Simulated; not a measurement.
The mean radii <r> (bohr) of the occupied orbitals of an atom or ion are listed with their occupations. Method: non-relativistic Kohn-Sham, PBE, spin-polarised, spherical densities, point nucleus; computed with a radial shooting solver on a logarithmic mesh with Libxc functionals.

| orbital | occ. | <r> |
|---|---|---|
| 1s | 2 | 0.01511 |
| 2s | 2 | 0.06286 |
| 2p | 6 | 0.05294 |
| 3s | 2 | 0.1518 |
| 3p | 6 | 0.1433 |
| 3d | 10 | 0.1234 |

Name the element and its charge. Open shells, if any, are filled with parallel spins first.

Answer. Z = 100, fermium, charge +72: Fm72+ in [Ar] 3d10. The 1s radius gives Z: for a bare nucleus <r> = 1.5/Z, 0.015 bohr for Z = 100, and screening makes it slightly larger (0.01511 here). The occupations add up to 28, and the charge is Z minus that.

The run behind this took 0.1 s (wall time) on one thread (processor not recorded).
